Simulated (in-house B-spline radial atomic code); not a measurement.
Orbital energies and mean radii along the 64-electron series, configuration 1s2 2s2 2p6 3s2 3p6 3d10 4s2 4p6 4d10 4f14 5s2 5p1/2(2). The effective charge is n√(-2ε), a non-relativistic measure. Computed with an all-electron radial atomic-structure program (B-spline basis): Dirac-Hartree-Fock, jj configuration that fills j = l - 1/2 first, finite nuclei.

For ions that NIST doesn't list, the configuration is carried over from the isoelectronic series.

```
  ion    Z  energy of 4d5/2 (Eh)  mean radius of 4d5/2 (bohr)  energy of 4d3/2 (Eh)  mean radius of 4d3/2 (bohr)  effective charge of 4d5/2
Bh43+  107               -102.66                      0.28184               -106.44                      0.27159                     57.316
Hs44+  108               -106.39                      0.27798               -110.36                      0.26769                     58.347
Mt45+  109               -110.18                      0.27422               -114.34                      0.26389                     59.377
Ds46+  110               -114.03                      0.27055                -118.4                      0.26019                     60.406
Rg47+  111                     ?                            ?                     ?                            ?                          ?
Cn48+  112               -121.92                      0.26351               -126.73                      0.25307                     62.462
Fl50+  114               -130.07                      0.25682               -135.34                      0.24629                     64.515
Mc51+  115                     ?                            ?                     ?                            ?                          ?
Lv52+  116               -138.47                      0.25045               -144.24                      0.23984                     66.566
Ts53+  117                     ?                            ?                     ?                            ?                          ?
Og54+  118               -147.12                      0.24439               -153.42                      0.23369                     68.613
```

Task: Fill in the row of Rg47+.

Result: energy of 4d5/2 (Eh): -117.94; mean radius of 4d5/2 (bohr): 0.26699; energy of 4d3/2 (Eh): -122.53; mean radius of 4d3/2 (bohr): 0.25659; effective charge of 4d5/2: 61.435.

Task: Fill in the row of Mc51+.

Result: energy of 4d5/2 (Eh): -134.24; mean radius of 4d5/2 (bohr): 0.25359; energy of 4d3/2 (Eh): -139.75; mean radius of 4d3/2 (bohr): 0.24303; effective charge of 4d5/2: 65.541.

Task: Fill in the row of Ts53+.

Result: energy of 4d5/2 (Eh): -142.76; mean radius of 4d5/2 (bohr): 0.24738; energy of 4d3/2 (Eh): -148.79; mean radius of 4d3/2 (bohr): 0.23673; effective charge of 4d5/2: 67.59.

Task: How does the screening of 4d5/2 change?

Result: Z less the effective charge goes from 49.68 at Z = 107 to 49.39 at Z = 118.

Timing: 11 timed runs behind this needed 0.57 to 1.6 s of wall time each (median 0.91 s), on one thread (processor not recorded).
